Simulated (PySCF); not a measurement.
```xyz
7

C     -1.4431    -0.0800     0.1776
C      1.7746    -0.2876    -0.2851
O      1.8889     0.8296     0.0047
O      1.6764    -1.4057    -0.5771
H     -1.2744     0.0893     1.2299
H     -1.5224     0.7604    -0.4944
H     -1.5706    -1.0846    -0.1943
```

Charge 0, multiplicity 2.

Give the Mulliken and meta-Löwdin atomic charges from B3LYP-D3(BJ)/def2-TZVP in PySCF 2.14.0.


```
atom  Mulliken (e)  meta-Löwdin (e)
----  ------------  ---------------
C1           -0.40            -0.39
C2            0.37             0.67
O3           -0.19            -0.34
O4           -0.19            -0.34
H5            0.13             0.13
H6            0.13             0.13
H7            0.14             0.13
```
